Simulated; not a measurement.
Neutral flerovium, configuration [Rn] 5f14 6d9 7s2 7p2 7d1 (a chosen configuration; the ground configuration is not known).

Calculated with a radial shooting solver on a logarithmic mesh with Libxc functionals: Dirac Kohn-Sham, BP86, spin-unpolarised, spherical densities, finite nucleus; open shells fill j = l - 1/2 first; Fermi nuclear charge, rms radius 6.1 fm (estimated from 0.836 A^(1/3) + 0.57 fm).

Energy parts (hartree):
total: -49749.7458
kinetic: 72525.7920
electron-nucleus: -139132.0540
Hartree: 17589.9388
exchange-correlation: -733.4227

Orbitals (lengths in bohr, moments of r in powers of bohr; <r^-3> diverges for s and p1/2; r(max) is where P^2 peaks):
orbital,occ.,eigenvalue (hartree),<r>,r(max),<r^-3>
1s1/2,2,-7384.511,0.009487,0.005021,-
2s1/2,2,-1513.848,0.03886,0.03342,-
2p1/2,2,-1478.979,0.02991,0.02144,-
2p3/2,4,-1037.377,0.04369,0.03384,79470
3s1/2,2,-407.4673,0.1034,0.09661,-
3p1/2,2,-389.5431,0.09523,0.08752,-
3p3/2,4,-282.4622,0.1198,0.1115,21800
3d3/2,4,-253.5483,0.1020,0.08411,3955
3d5/2,6,-235.6915,0.1085,0.08989,2586
4s1/2,2,-117.5885,0.2219,0.2142,-
4p1/2,2,-108.6182,0.2170,0.2081,-
4p3/2,4,-77.93924,0.2615,0.2518,6447
4d3/2,4,-63.82109,0.2527,0.2377,1148
4d5/2,6,-58.96808,0.2643,0.2488,722.6
4f5/2,6,-40.46939,0.2434,0.2028,197.8
4f7/2,8,-39.03338,0.2488,0.2075,178.4
5s1/2,2,-31.22209,0.4378,0.4259,-
5p1/2,2,-27.14534,0.4436,0.4286,-
5p3/2,4,-18.25310,0.5302,0.5100,1862
5d3/2,4,-12.27270,0.5583,0.5254,301.6
5d5/2,6,-11.03005,0.5836,0.5479,185.7
6s1/2,2,-6.12730,0.8854,0.8378,-
6p1/2,2,-4.61397,0.9386,0.8752,-
5f5/2,6,-3.93845,0.6663,0.5840,38.60
5f7/2,8,-3.66738,0.6820,0.5960,34.21
6p3/2,4,-2.67228,1.162,1.065,380.8
6d3/2,4,-0.91459,1.465,1.250,41.61
6d5/2,5,-0.74992,1.569,1.323,23.92
7s1/2,2,-0.72166,2.119,1.871,-
7p1/2,2,-0.38443,2.534,2.149,-
7p3/2,0,-0.19443,3.472,2.855,32.03
7d3/2,1,-0.02787,9.362,8.177,0.3258
7d5/2,0,-0.02658,9.714,8.511,0.1923

The highest occupied level is 7d3/2 at -0.758 eV. The configuration is held as typed, so some empty levels lie below it. The electron density at the nucleus is 4.197e+07 e/bohr^3. The density falls to 0.001 e/bohr^3 at r = 4.30 bohr.

Run time: the calculation behind this took 0.25 s of wall time on one thread (processor not recorded).
